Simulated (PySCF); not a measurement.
Constitutional and geometric isomers with formula CH6B2O. Gas-phase values, no solvent. One relaxed conformer stands for each flexible species; it need not be the lowest. Strings in code marks are SMILES. All members: neutral, multiplicity 1. Level: B3LYP-D3(BJ)/def2-TZVP (PySCF). B3LYP has the VWN-RPA correlation part, as in Gaussian. Delta-SCF ions had no search for a lower state.  The removal energy is E(N − 1 electrons) − E(N electrons) at the parent's geometry; ε(HOMO) is measured against the vacuum level.

| species | −ε(HOMO) (eV) | vertical ionisation energy (Delta-SCF) (eV) |
|---|---|---|
| `BBCO` | 7.46 | 10.04 |
| `BBOC` (H–B–B–O torsion 93°, B–B–O–C torsion 0°) | 7.54 | 10.06 |
| `BB(C)O` (H–B–B–O torsion -93°, C–B–O–H torsion 1°) | 7.61 | 10.08 |
| `BC(B)O` | 7.81 | withheld |
| `BCOB` | 8.35 | 10.85 |
| `BOBC` (H–B–O–B torsion 91°, B–O–B–C torsion -1°) | 8.43 | 10.75 |
| `BCBO` | 8.50 | 10.91 |

### Question
Fit vertical ionisation energy (Delta-SCF) = a + b·x to the 6 complete rows by least squares, with x = −ε(HOMO) in eV. Give a, b and the rms residual, and predict the withheld value.

### Answer
Means of the 6 rows: x̄ = 7.9817, ȳ = 10.448 eV. Σ(x − x̄)² = 1.2107 and Σ(x − x̄)(y − ȳ) = 1.0439, so b = 0.862 and a = ȳ − b·x̄ = 3.568 eV. The rms residual is 0.056 eV. At x = 7.81 the line gives 10.30 eV. The run for `BC(B)O` gave 10.51 eV, so the line is off by 0.21 eV, more than twice the rms residual.

Codes: PySCF.
